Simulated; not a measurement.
Dipole-allowed excitations along the series with 80 electrons in [Hg]. All-electron calculation, scalar-relativistic Kohn-Sham, LDA (Slater exchange, VWN5 correlation), spin-unpolarised, spherical densities, finite nucleus; Fermi nuclear charge, rms radius of each element as measured or else 0.836 A^(1/3) + 0.57 fm. Program: a radial shooting solver on a logarithmic mesh with Libxc functionals. Time-dependent linear response with the Hartree and adiabatic LDA kernel, continuum included through the Sternheimer equations, no spin-orbit coupling, so fine structure and intercombination lines are absent. Lines are the poles of the dipole polarisability below minus the highest occupied eigenvalue, found on a grid refined at the orbital gaps; the lowest seven at most are given, and weak or close lines can be missed. The first line takes the name of the lowest orbital gap if no other gap lies below it; otherwise a line is named after a gap within 0.6 % of it, if that gap stands alone.

| species | -e(HOMO) (eV) | lowest orbital gap (eV) | first line (eV) | f | strongest line (eV) | its f | static alpha (bohr^3) |
|---|---|---|---|---|---|---|---|
| Cf18+ | 365.21 | 6s-6p 52.981 | 57.288 (6s-6p) | 1.99 | 170.30 (unassigned) | 6.09 | 0.8194 |
| Fm20+ | 426.64 | 6s-6p 60.533 | 65.097 (6s-6p) | 2.02 | 181.92 (unassigned) | 8.70 | 0.6637 |

Estimate the first line of Es19+, its oscillator strength and the static polarisability.

Answer. 61.110 eV (6s-6p), f = 2.00, alpha = 0.7363 bohr^3.

Run times: 3 timed runs behind this took 5.8 to 8.6 s of wall time each, on one thread (processor not recorded).
